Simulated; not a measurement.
Ionisation ladder of gold, from Au XLV to Au LXVI. Each ion is in the ground configuration listed by NIST, and IE = E(next ion) - E(this ion). Calculated with a radial shooting solver on a logarithmic mesh with Libxc functionals: Dirac Kohn-Sham, PBE, spin-unpolarised, spherical densities, point nucleus; open shells are shared between the two j in proportion to 2j + 1.

species        configuration  IE, Delta-SCF (eV)  -e(HOMO) (eV)   HOMO  IE, NIST (eV)       kind  error (eV)
Au XLV     [Ar] 3d10 4s2 4p5              2372.1         2296.1  4p3/2           2320     theory       +52.1
Au XLVI    [Ar] 3d10 4s2 4p4              2433.5         2356.8  4p3/2           2383     theory       +50.5
Au XLVII   [Ar] 3d10 4s2 4p3              2495.2         2417.8  4p3/2           2443     theory       +52.2
Au XLVIII  [Ar] 3d10 4s2 4p2              2557.0         2478.9  4p3/2           2640     theory       -83.0
Au XLIX    [Ar] 3d10 4s2 4p1              2618.9         2540.1  4p3/2           2708     theory       -89.1
Au L           [Ar] 3d10 4s2              2886.8         2855.0  4s1/2           2870     theory       +16.8
Au LI          [Ar] 3d10 4s1              2951.1         2918.8  4s1/2           2941  semi-emp.       +10.1
Au LII             [Ar] 3d10              4919.8         4812.0  3d5/2           4888       exp.       +31.8
Au LIII             [Ar] 3d9              5061.4         4952.2  3d5/2           5013     theory       +48.4
Au LIV              [Ar] 3d8              5204.5         5093.9  3d5/2           5156     theory       +48.5
Au LV               [Ar] 3d7              5349.1         5237.0  3d5/2           5307     theory       +42.1
Au LVI              [Ar] 3d6              5495.0         5381.6  3d5/2           5452     theory       +43.0
Au LVII             [Ar] 3d5              5642.4         5527.6  3d5/2           5594     theory       +48.4
Au LVIII            [Ar] 3d4              5791.2         5674.9  3d5/2           5846     theory       -54.8
Au LIX              [Ar] 3d3              5941.3         5823.6  3d5/2           5994     theory       -52.7
Au LX               [Ar] 3d2              6092.7         5973.7  3d5/2           6156     theory       -63.3
Au LXI              [Ar] 3d1              6245.4         6125.0  3d5/2           6305     theory       -59.6
Au LXII                 [Ar]              6898.8         6669.0  3p3/2           6724     theory      +174.8
Au LXIII        [Ne] 3s2 3p5              7036.0         6804.2  3p3/2           6854     theory      +182.0
Au LXIV         [Ne] 3s2 3p4              7173.7         6940.0  3p3/2           6997     theory      +176.7
Au LXV          [Ne] 3s2 3p3              7311.7         7076.0  3p3/2           7130     theory      +181.7
Au LXVI         [Ne] 3s2 3p2              7449.7         7212.3  3p3/2           7760     theory      -310.3

Reference values: NIST Atomic Spectra Database (exp. = measured, semi-emp. = semi-empirical, theory = theoretical value adopted there). The ionisation energy per charge of the ion left behind rises most, in proportion, at Au LII ([Ar] 3d10), from 57.865 to 94.612 eV. Spin polarisation and multiplet splitting are left out, so open shells lie too high by an amount that depends on their filling. Sharing an open shell by 2j + 1 raises it above the true ground level by a part of the spin-orbit splitting, which enters the differences from NIST.

Beside tabulated values, note that spin-unpolarised runs miss the spin-polarisation part of the exchange energy of open shells.

Cost: 23 timed runs behind this needed 0.05 to 0.1 s of wall time each (median 0.07 s), on one thread (processor not recorded).
